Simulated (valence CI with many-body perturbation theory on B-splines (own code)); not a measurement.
Fm¹⁸⁺: electric-dipole lines

Method: relativistic CI+MBPT: four valence electrons over a frozen Dirac-Fock core [Xe] 4f14 5d10, radial functions for each j: 7 s, 7 p, 7 d, 7 f, 4 g, 2 h, with the one-electron correlation potential Σ1 (screened to all orders), the two-electron term Σ2, the three-electron term Σ3, Breit, model QED; selected single and double excitations, second order for the rest, scaled by the run's own slope (own B-spline code, finite nucleus).

No measured spectrum was set against this ion. As an estimate, terms of the open shell hold to a few per cent of their energy, and close levels can change places; configurations with another count of f electrons can be misplaced by thousands of cm⁻¹.

Lines 1 to 50 of 473 in falling wavelength, among levels below 474690 cm⁻¹, chosen from the strongest by gf and those to the six lowest levels. Wavelengths and rates use the calculated energies, so an error of 2000 cm⁻¹ moves a line at 62.78 nm by 1.3 % and its rate by three times that or more. Electric multipoles are in the length gauge, E1 and E2 with the static RPA response of the core. Weak lines are less certain than strong ones. Lines between different terms over intervals too small for the method are left out, as are lines whose strength nearly cancels. Where a level lies close to another of its J and parity, the split of strength between their lines is uncertain. The highest levels of a list are the least certain.

Levels are named by their leading jj configuration (3d3/2^4 stands for four electrons in 3d with j = 3/2), which in mixed levels can hold well under half, so a name can repeat and another be missing. Letters in brackets count levels of one name in rising energy.

```csv
λ vac (nm),Upper,Lower,A (s⁻¹),S (a.u.) with core polarisation,S without
62.78,(5f5/2^3 6s) J=5,(5f5/2 5f7/2 6s^2) J=4,2.34e+06,3.15e-03,4.65e-03
60.67,(5f5/2^3 6s) J=5,(5f5/2 5f7/2 6s^2) J=5,1.68e+06,2.03e-03,3.00e-03
57.86,(5f5/2^3 6s) J=2 [a],(5f5/2 5f7/2 6s^2) J=3,3.92e+06,1.87e-03,2.75e-03
55.59,(5f5/2^2 5f7/2 6s) J=6 [a],(5f5/2 5f7/2 6s^2) J=5,1.83e+06,2.01e-03,2.96e-03
55.52,(5f5/2^3 6s) J=4,(5f5/2^2 6s^2) J=4,4.37e+06,3.33e-03,4.90e-03
55.44,(5f5/2^2 5f7/2 6s) J=7 [c],(5f7/2^2 6s^2) J=6,2.42e+07,3.06e-02,4.50e-02
55.14,(5f5/2^2 5f7/2 6s) J=5 [a],(5f5/2 5f7/2 6s^2) J=4,1.24e+07,1.13e-02,1.66e-02
53.75,(5f5/2^3 5f7/2) J=3 [a],(5f5/2^2 5f7/2 6s) J=3 [d],3.60e+07,1.93e-02,2.82e-02
53.70,(5f5/2^3 5f7/2) J=8,(5f5/2^2 5f7/2 6s) J=8,1.56e+07,2.03e-02,2.96e-02
53.63,(5f5/2^2 5f7/2 6s) J=4 [a],(5f5/2 5f7/2 6s^2) J=3,9.98e+06,6.84e-03,1.01e-02
53.47,(5f5/2^2 5f7/2 6s) J=4 [a],(5f5/2 5f7/2 6s^2) J=4,2.76e+06,1.88e-03,2.77e-03
53.09,(5f5/2^3 6s) J=5,(5f5/2^2 6s^2) J=4,3.28e+06,2.66e-03,3.91e-03
52.69,(5f5/2^3 6s) J=1,(5f5/2^2 6s^2) J=2,5.54e+07,1.20e-02,1.77e-02
52.10,(5f5/2^2 5f7/2^2) J=8 [b],(5f5/2 5f7/2^2 6s) J=8 [b],1.79e+07,2.12e-02,3.10e-02
52.07,(5f5/2^2 5f7/2 6s) J=5 [b],(5f5/2 5f7/2 6s^2) J=4,7.08e+06,5.42e-03,8.00e-03
51.82,(5f5/2^3 6s) J=2 [a],(5f5/2^2 6s^2) J=2,2.92e+07,1.00e-02,1.48e-02
51.45,(5f5/2^2 5f7/2^2) J=8 [b],(5f5/2 5f7/2^2 6s) J=9,1.36e+07,1.56e-02,2.27e-02
51.42,(5f5/2^2 6s 6p1/2) J=4 [a],(5f5/2 5f7/2 6s^2) J=3,4.78e+06,2.89e-03,4.26e-03
51.39,(5f5/2^2 5f7/2 6s) J=6 [c],(5f5/2 5f7/2 6s^2) J=6,3.68e+07,3.20e-02,4.71e-02
51.38,(5f5/2^2 5f7/2^2) J=9,(5f5/2 5f7/2^2 6s) J=9,1.89e+07,2.41e-02,3.51e-02
51.27,(5f5/2^2 6s 6p1/2) J=4 [a],(5f5/2 5f7/2 6s^2) J=4,8.75e+06,5.24e-03,7.70e-03
50.61,(5f5/2^2 5f7/2 6s) J=5 [b],(5f5/2 5f7/2 6s^2) J=5,2.20e+06,1.55e-03,2.28e-03
50.22,(5f5/2^2 5f7/2 6s) J=4 [b],(5f5/2 5f7/2 6s^2) J=3,1.19e+07,6.70e-03,9.86e-03
50.04,(5f5/2^3 6s) J=2 [b],(5f5/2^2 6s^2) J=2,5.02e+06,1.55e-03,2.30e-03
49.78,(5f5/2^2 5f7/2 6s) J=3 [b],(5f5/2 5f7/2 6s^2) J=3,2.33e+07,9.94e-03,1.46e-02
49.55,(5f5/2 5f7/2^2 6s) J=7 [b],(5f7/2^2 6s^2) J=6,2.20e+07,1.98e-02,2.91e-02
49.53,(5f5/2^2 6s 6p1/2) J=4 [b],(5f5/2 5f7/2 6s^2) J=5,8.68e+06,4.68e-03,6.92e-03
49.16,(5f5/2^2 5f7/2 6s) J=6 [b],(5f5/2 5f7/2 6s^2) J=5,8.62e+06,6.57e-03,9.61e-03
48.94,(5f5/2^3 6s) J=3,(5f5/2^2 6s^2) J=2,1.17e+07,4.73e-03,6.95e-03
48.88,(5f5/2^3 5f7/2) J=5 [b],(5f5/2^2 5f7/2 6s) J=6 [c],5.84e+07,3.70e-02,5.40e-02
48.79,(5f5/2^2 5f7/2 6s) J=3 [c],(5f5/2 5f7/2 6s^2) J=4,4.73e+06,1.90e-03,2.80e-03
48.78,(5f5/2^3 6p1/2) J=4,(5f5/2^2 5f7/2 6s) J=4 [c],4.52e+07,2.33e-02,3.39e-02
48.69,(5f5/2^2 5f7/2^2) J=7 [b],(5f5/2 5f7/2^2 6s) J=7 [b],2.12e+07,1.81e-02,2.64e-02
48.44,(5f5/2^2 5f7/2^2) J=5 [a],(5f5/2^2 5f7/2 6s) J=4 [c],2.42e+07,1.49e-02,2.17e-02
48.39,(5f5/2 5f7/2^2 6s) J=4 [e],(5f7/2 6s^2 6p1/2) J=4,4.42e+07,2.22e-02,3.26e-02
48.23,(5f5/2^2 5f7/2 6s) J=2 [c],(5f5/2 5f7/2 6s^2) J=3,3.98e+07,1.10e-02,1.62e-02
48.07,(5f5/2^2 5f7/2 6s) J=3 [a],(5f5/2^2 6s^2) J=2,2.14e+07,8.21e-03,1.21e-02
48.03,(5f5/2^3 6p1/2) J=1,(5f5/2^2 6s 6p1/2) J=2 [b],1.48e+08,2.43e-02,3.50e-02
47.85,(5f7/2^2 6s 6p1/2) J=4 [a],(5f7/2 6s^2 6p1/2) J=3,4.95e+07,2.41e-02,3.55e-02
47.84,(5f5/2 5f7/2^2 6s) J=2 [d],(5f5/2 6s^2 6p1/2) J=2,6.35e+07,1.72e-02,2.51e-02
47.81,(5f7/2^3 6s) J=2,(5f7/2^2 6s^2) J=2,5.22e+07,1.41e-02,2.06e-02
47.78,(5f5/2^2 5f7/2^2) J=6 [b],(5f5/2 5f7/2^2 6s) J=5 [d],2.97e+07,2.08e-02,3.03e-02
47.74,(5f5/2^4) J=2,(5f5/2^3 6s) J=2 [a],1.01e+08,2.72e-02,3.96e-02
47.72,(5f5/2^3 5f7/2) J=4 [b],(5f5/2^2 5f7/2 6s) J=3 [c],2.96e+07,1.43e-02,2.07e-02
47.63,(5f5/2 5f7/2^2 6s) J=5 [a],(5f5/2 5f7/2 6s^2) J=5,4.57e+07,2.68e-02,3.94e-02
47.59,(5f5/2^3 5f7/2) J=4 [b],(5f5/2 5f7/2^2 6s) J=5 [a],2.90e+07,1.39e-02,2.02e-02
47.39,(5f5/2^2 5f7/2 6p1/2) J=5,(5f5/2 5f7/2^2 6s) J=4 [b],3.60e+07,2.08e-02,3.01e-02
47.35,(5f5/2^2 5f7/2 6s) J=6 [c],(5f5/2 5f7/2 6s^2) J=5,2.88e+07,1.96e-02,2.89e-02
47.22,(5f5/2^2 5f7/2 6p1/2) J=6,(5f5/2 5f7/2^2 6s) J=6 [b],3.05e+07,2.06e-02,3.00e-02
47.03,(5f5/2^4) J=2,(5f5/2^3 6s) J=1,1.17e+08,3.00e-02,4.36e-02
```

Cost: the run behind this took 7.6 min of wall time on one thread of Intel Xeon at 2.3 GHz. The host was shared with other jobs, which can slow a run.
